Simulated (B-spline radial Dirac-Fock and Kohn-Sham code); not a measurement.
Characteristic X-ray lines: Md³⁰⁺

System: the Md³⁰⁺ ion, [Xe] 4f14 5d3.

The computed values come from an atomic code on a B-spline grid: Dirac-Fock ΔSCF + Breit + QED. A line energy is the difference of two single-hole energies; the list is a selection of electric-dipole transitions between resolved j subshells. Correlation and solid-state effects are left out.

```tsv
line	energy (eV)	wavelength (Å)
Kβ2' (K-N3)	144138.2	0.086018
Kβ2'' (K-N2)	143734.2	0.086259
Kβ1 (K-M3)	139972.5	0.088578
Kβ3 (K-M2)	138522.7	0.089505
Kα1 (K-L3)	124166.4	0.099853
Kα2 (K-L2)	118083.4	0.10500
Lγ4 (L1-O3)	28245.2	0.43896
Lγ3 (L1-N3)	27013.6	0.45897
Lγ2 (L1-N2)	26609.6	0.46594
Lγ1 (L2-N4)	26373.7	0.47011
Lγ5 (L2-N1)	25447.2	0.48722
Lβ3 (L1-M3)	22847.9	0.54265
```
